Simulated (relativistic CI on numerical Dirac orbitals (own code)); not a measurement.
Rn85+: sensitivity of the levels to the model

Base calculation: Dirac-Coulomb-Breit CI, orbitals from a KLI potential per configuration, model QED (radiative potential, 1s self-energy scaled to tabulated hydrogen-like ionisation energies).

Configurations in the expansion: 1s, 2s, 2p, 3s, 3p, 3d, 4s, 4p, 4d, 4f, 5s, 5p, 5d, 5f, 5g, 6s, 6p, 6d. Levels of other configurations are missing.

The lowest level and the first level of each name with at least 55 % of one term (blank where a level has no safe partner in the second run):

```tsv
Level	Base (eV)	Shift (eV)
1s 2S_1/2	0	0
2p 2P°_1/2	83732	-8273
2s 2S_1/2	83782	-8321
2p 2P°_3/2	87042	-11582
3p 2P°_1/2	100289	-10854
3s 2S_1/2	100304	-10868
3d 2D_3/2	101274	-11838
3p 2P°_3/2	101276	-11841
3d 2D_5/2	101537	-12102
4p 2P°_1/2	105938	-11611
4s 2S_1/2	105944	-11617
4d 2D_3/2	106349	-12022
4p 2P°_3/2	106350	-12023
4f 2F°_5/2	106461	-12134
4d 2D_5/2	106461	-12134
4f 2F°_7/2	106514	-12187
5p 2P°_1/2	108492	-11901
5s 2S_1/2	108495	-11904
5d 2D_3/2	108700	-12109
5p 2P°_3/2	108701	-12110
5f 2F°_5/2	108758	-12167
5d 2D_5/2	108758	-12167
```

(1) One thing was changed in a second run, which moved the levels as shown. Which?
A. QED terms removed
B. configuration mixing switched off
C. Breit term removed
D. non-relativistic limit

Answers

(1) D. Non-relativistic limit. Without relativity the fine structure collapses and s electrons lose their extra binding.

Cost: of two timed runs behind this, the shorter took 0.25 s of wall time and the longer 2 s, on one thread (processor not recorded).
